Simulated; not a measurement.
Saddle point of CH7NOSi, singlet (CH₇NOSi ([CH3][O][SiH2][NH2]) → SiNH₅ ([NH2][SiH3]) + CH₂O ([CH2][O]); bonds formed: Si1–H4; bonds broken: Si1–O2, C3–H4), PBE0-D4/def2-TZVP structure:

```json
{"atom": "Si1", "x (Å)": "-0.7045", "y (Å)": "-0.4825", "z (Å)": "-0.2825"}
{"atom": "O2", "x (Å)": "0.4663", "y (Å)": "1.3569", "z (Å)": "-0.4686"}
{"atom": "C3", "x (Å)": "1.3878", "y (Å)": "0.4842", "z (Å)": "-0.5166"}
{"atom": "H4", "x (Å)": "0.8305", "y (Å)": "-0.8627", "z (Å)": "-0.5759"}
{"atom": "H5", "x (Å)": "-1.1530", "y (Å)": "-0.0270", "z (Å)": "-1.6082"}
{"atom": "H6", "x (Å)": "-1.1607", "y (Å)": "-1.9051", "z (Å)": "-0.0998"}
{"atom": "N7", "x (Å)": "-1.1356", "y (Å)": "0.1639", "z (Å)": "1.2120"}
{"atom": "H8", "x (Å)": "1.9500", "y (Å)": "0.3180", "z (Å)": "-1.4531"}
{"atom": "H9", "x (Å)": "1.9800", "y (Å)": "0.2498", "z (Å)": "0.3873"}
{"atom": "H10", "x (Å)": "-0.9576", "y (Å)": "1.1208", "z (Å)": "1.4600"}
{"atom": "H11", "x (Å)": "-1.5032", "y (Å)": "-0.4162", "z (Å)": "1.9456"}
```

Energies are electronic, without zero-point energy. Barriers and step energies count from the start structure reached by relaxing down the imaginary mode; all methods use the PBE0-D4 structures, on which another method's saddle can fall below an end. Program: an electronic-structure code. Basis: def2-TZVPP, with def2-QZVPP for the basis limit. Cores are frozen in the correlated methods. B3LYP uses VWN-RPA correlation. Extrapolation: Hartree–Fock as exp(−7.88 √X), correlation as X^−2.97.

| method | barrier (eV) | step energy (eV) |
| --- | --- | --- |
| SPW92 | ? | 2.380 |
| PBE-D4 | 2.804 | 1.991 |
| BLYP-D4 | 2.939 | 1.860 |
| r2SCAN-D4 | 2.991 | 2.147 |
| B97M-V | 3.055 | 2.071 |
| PBE0-D4 | 3.055 | 2.147 |
| B3LYP-D4 | 3.142 | 2.013 |
| r2SCAN0-D4 | ? | 2.251 |
| BHLYP-D4 | 3.406 | 2.172 |
| CAM-B3LYP-D4 | 3.292 | 2.129 |
| wB97X-V | 3.228 | 2.111 |
| wB97M-V | 3.176 | 2.108 |
| B2PLYP | 3.214 | 2.027 |
| PBE-QIDH | 3.236 | 2.231 |
| RPA on PBE | 3.164 | 1.886 |
| HF | 3.704 | 1.990 |
| MP2 | ? | 2.141 |
| CCSD | 3.353 | 2.062 |
| CCSD(T) | 3.238 | 2.034 |

(1) Fill in the withheld barriers. (An estimate is asked for; the value comes from the calculation.)

T1 diagnostic: at most 0.016.

## Answers

(1) Computed: r2SCAN0-D4 3.167; MP2 3.280; SPW92 2.798 eV. Each is the energy of the saddle less that of the start structure, by the same method.

For comparison, the barrier by CCSD(T) at an estimated basis limit (MP2 extrapolated from triple and quadruple zeta, plus CCSD(T) − MP2 in triple zeta) is 3.251 eV.

Labels in which every atom is bracketed show which atoms are joined, not bond orders.

For scale, one of the runs: CCSD(T)/def2-TZVPP, 233 basis functions (an equivalent command: `dft run in.yaml --threads 4`). The run took 100 s on 4 CPU threads (shared host), with 4.2 GiB of host memory at its peak.
